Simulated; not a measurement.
The americium ion Am+, configuration [Rn] 5f7 7s1 (the NIST ground configuration).

Calculated with a radial shooting solver on a logarithmic mesh with Libxc functionals: non-relativistic Kohn-Sham, exchange-only B88, spin-polarised, spherical densities, point nucleus; open shells are filled with parallel spins first (spin-orbit coupling, left out, can overturn this in heavy ions); relativity is left out, which matters for an element this heavy.

Energy parts (hartree):
part                   energy
total             -27695.9677
kinetic            27695.9677
electron-nucleus  -65704.2374
Hartree            10767.2208
exchange            -454.9188

Orbitals (lengths in bohr, moments of r in powers of bohr):
1s up: occ. 1; eigenvalue (hartree) -3946.589; <r^2> 0.0003383
1s down: occ. 1; eigenvalue (hartree) -3946.589; <r^2> 0.0003383
2s up: occ. 1; eigenvalue (hartree) -688.9465; <r^2> 0.005182
2s down: occ. 1; eigenvalue (hartree) -688.9438; <r^2> 0.005181
2p up: occ. 3; eigenvalue (hartree) -667.3236; <r^2> 0.003801
2p down: occ. 3; eigenvalue (hartree) -667.3221; <r^2> 0.003801
3s up: occ. 1; eigenvalue (hartree) -175.4165; <r^2> 0.03107
3s down: occ. 1; eigenvalue (hartree) -175.3765; <r^2> 0.03107
3p up: occ. 3; eigenvalue (hartree) -164.7592; <r^2> 0.02830
3p down: occ. 3; eigenvalue (hartree) -164.7225; <r^2> 0.02829
3d up: occ. 5; eigenvalue (hartree) -144.8368; <r^2> 0.02134
3d down: occ. 5; eigenvalue (hartree) -144.8099; <r^2> 0.02134
4s up: occ. 1; eigenvalue (hartree) -44.94974; <r^2> 0.1382
4s down: occ. 1; eigenvalue (hartree) -44.93409; <r^2> 0.1381
4p up: occ. 3; eigenvalue (hartree) -39.97517; <r^2> 0.1382
4p down: occ. 3; eigenvalue (hartree) -39.95840; <r^2> 0.1381
4d up: occ. 5; eigenvalue (hartree) -30.68293; <r^2> 0.1361
4d down: occ. 5; eigenvalue (hartree) -30.66272; <r^2> 0.1360
4f up: occ. 7; eigenvalue (hartree) -17.76489; <r^2> 0.1257
4f down: occ. 7; eigenvalue (hartree) -17.73309; <r^2> 0.1255
5s up: occ. 1; eigenvalue (hartree) -9.88156; <r^2> 0.5767
5s down: occ. 1; eigenvalue (hartree) -9.73401; <r^2> 0.5730
5p up: occ. 3; eigenvalue (hartree) -7.92117; <r^2> 0.6266
5p down: occ. 3; eigenvalue (hartree) -7.76581; <r^2> 0.6223
5d up: occ. 5; eigenvalue (hartree) -4.47757; <r^2> 0.7745
5d down: occ. 5; eigenvalue (hartree) -4.30705; <r^2> 0.7695
6s up: occ. 1; eigenvalue (hartree) -1.52770; <r^2> 2.935
6s down: occ. 1; eigenvalue (hartree) -1.40351; <r^2> 3.061
6p up: occ. 3; eigenvalue (hartree) -0.99006; <r^2> 3.793
6p down: occ. 3; eigenvalue (hartree) -0.88958; <r^2> 3.998
5f up: occ. 7; eigenvalue (hartree) -0.56525; <r^2> 1.729
5f down: occ. 0; eigenvalue (hartree) -0.39645; <r^2> 1.911
7s up: occ. 1; eigenvalue (hartree) -0.28058; <r^2> 21.02

The highest occupied level is 7s up at -7.635 eV. The configuration is held as typed, so some empty levels lie below it. Summed over all electrons, <r^2> = 79.81 bohr^2, which gives a Langevin (diamagnetic) susceptibility term of -63.2 x 10^-6 cm^3/mol. The spin density at the nucleus is 9.590 e/bohr^3 (1s 0.025, 2s -0.402, 3s -1.046, 4s 0.170, 5s -5.270, 6s 6.182, 7s 9.930).

The run behind this took 0.47 s on one thread (processor not recorded).
